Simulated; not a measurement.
Reactions of BClH₆Si₂ (`B[SiH]([SiH3])Cl`).

Calculated with an electronic-structure code (gas phase, PBE0-D4/def2-TZVP geometries, no zero-point term in ΔE). CBS: MP2 limit from def2 TZ/QZ plus the TZ coupled-cluster correction, frozen cores. This one scheme is used for every species. DFT in def2-TZVPP. One conformer a species, not always the lowest.

```csv
reaction,B2PLYP (eV)
`B[SiH]([SiH3])Cl` + `BN` → `B[SiH](Cl)BN` + SiH₄,0.07
`B[SiH]([SiH3])Cl` + `O[Si](O)(O)O` → `BO[Si](O)(O)O` + `[SiH3][SiH2]Cl`,-1.56
`B[SiH]([SiH3])Cl` + `N[SiH2]CO` → `BN[SiH2]CO` + `[SiH3][SiH2]Cl`,-1.60
`B[SiH]([SiH3])Cl` + `N=C[O][AlH2]` → `[AlH2][O]/C=N\[SiH3]` + `B[SiH2]Cl`,-0.44
```

Question: Give the CCSD(T)/CBS values in the same order. (Best estimate.)

Answer: Computed: 0.07, -1.49, -1.55, -0.38 eV.

Largest T1 diagnostic: 0.015, for `N=C[O][AlH2]`.

Wall times of runs on species here: PBE0-D4/def2-TZVP vibrational analysis (10 runs), 9 s to 5.3 min each. They ran on 2 to 4 threads of Arm Neoverse V1 or Arm Neoverse V2 (where recorded). Some shared hosts; development build.
